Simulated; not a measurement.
Results of a calculation; reference values are marked as such.
Neutral fermium, configuration [Rn] 5f12 7s2 (the NIST ground configuration). Code: a radial shooting solver on a logarithmic mesh with Libxc functionals. Model: scalar-relativistic Kohn-Sham, r2SCAN, spin-polarised, spherical densities, finite nucleus; open shells are filled with parallel spins first (spin-orbit coupling, left out, can overturn this in heavy ions); meta-GGA in the generalised Kohn-Sham scheme; Fermi nuclear charge, rms radius 5.89 fm (estimated from 0.836 A^(1/3) + 0.57 fm); hard spherical wall at 5 bohr.

Unscreened Slater integrals over Kohn-Sham orbitals (eV). They are taken over the spin-up orbitals. Empty in this configuration: 6d.

integral     value
F0(7s,7s)   8.4325
F0(7s,5f)   10.305
G3(7s,5f)  0.69007
F0(7s,6p)   9.8654
G1(7s,6p)   1.3106
F0(7s,6d)   8.9396
G2(7s,6d)   3.9623
F0(5f,5f)   22.500
F2(5f,5f)   10.990
F4(5f,5f)   7.1334
F6(5f,5f)   5.2251
F0(5f,6p)   17.354
F2(5f,6p)   7.4127
G2(5f,6p)   4.7843
G4(5f,6p)   3.5070
F0(5f,6d)   12.032
F2(5f,6d)   3.5384
F4(5f,6d)   1.7917
G1(5f,6d)   1.9585
G3(5f,6d)   1.4329
G5(5f,6d)   1.0669
F0(6p,6p)   15.203
F2(6p,6p)   8.2328
F0(6p,6d)   11.425
F2(6p,6d)   5.2041
G1(6p,6d)   5.5397
G3(6p,6d)   3.4229
F0(6d,6d)   9.8006
F2(6d,6d)   5.3460
F4(6d,6d)   3.5752

Derived for the open shells (J is the average intra-shell exchange parameter used in DFT+U). 5f: F4/F2 = 0.649, F6/F2 = 0.475, J = (286 F2 + 195 F4 + 250 F6)/6435 = 0.9076 eV.

Timing: the run behind this took 0.28 s of wall time on one thread (processor not recorded).
